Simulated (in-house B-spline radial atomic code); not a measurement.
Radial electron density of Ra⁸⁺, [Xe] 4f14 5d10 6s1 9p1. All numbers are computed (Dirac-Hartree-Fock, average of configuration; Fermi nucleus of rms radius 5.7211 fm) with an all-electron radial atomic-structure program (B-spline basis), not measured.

Columns: r (bohr), 4πr²n(r) (electrons per bohr), bar.

```
0.000372    4.321 #
0.000475    6.237 ##
0.000608    8.961 ##
0.000777    12.73 ###
0.000994    17.94 #####
 0.00127    24.95 #######
 0.00163    34.39 #########
 0.00208    46.22 ############
 0.00266    60.89 ################
  0.0034    77.91 #####################
 0.00435    96.26 ##########################
 0.00556    113.6 ##############################
 0.00711      127 ##################################
 0.00909    133.2 ###################################
  0.0116    130.8 ###################################
  0.0149    122.6 #################################
   0.019    117.2 ###############################
  0.0243    123.9 #################################
  0.0311    144.6 #######################################
  0.0398    165.2 ############################################
  0.0509      165 ############################################
  0.0651    144.6 #######################################
  0.0832    135.4 ####################################
   0.106    153.1 #########################################
   0.136    158.7 ##########################################
   0.174      122 #################################
   0.223    95.97 ##########################
   0.285    110.4 #############################
   0.364    104.8 ############################
   0.465    63.93 #################
   0.595    37.69 ##########
   0.761    32.08 #########
   0.973    22.83 ######
    1.24    10.73 ###
    1.59    3.311 #
    2.04   0.7065 
     2.6   0.1669 
    3.33  0.01002 
    4.26   0.1331 
    5.44 0.003695 
    6.96   0.2557 
     8.9   0.1332 
    11.4 0.007341 
    14.6 4.079e-05 
    18.6 2.051e-08 
    23.8 1.799e-12
```

On this grid the curve has 6 maxima, near 0.00909, 0.0398, 0.136, 0.285, 4.26, 6.96 bohr.

The 9p1/2 radial function P(r) = rR(r), positive near the nucleus, with its small component Q(r) (sign convention: Q ≈ (P' + κP/r)/2c):

```
r (bohr)          P           Q
0.000227  0.0007045    0.002056
0.000372   0.001147    0.003003
0.000608   0.001811    0.004329
0.000994    0.00287    0.006163
 0.00163   0.004655    0.008638
 0.00266   0.007725     0.01173
 0.00435    0.01316     0.01522
 0.00711     0.0225     0.01821
  0.0116    0.03688     0.01881
   0.019    0.05356     0.01422
  0.0311    0.05658    0.003159
  0.0509    0.01552   -0.008741
  0.0832   -0.06409   -0.008559
   0.136   -0.05538    0.004152
   0.223    0.09473    0.005369
   0.364    0.02911   -0.004719
   0.595    -0.1695  -0.0008901
   0.973     0.1195    0.003452
    1.59     0.1039   -0.002276
     2.6    -0.2682    0.000738
    4.26     0.3613  -0.0001619
    6.96    -0.5269  -0.0004603
    11.4   -0.07068   0.0001704
```

Timing: the run behind this took 1.6 s (wall time) on one thread (processor not recorded).
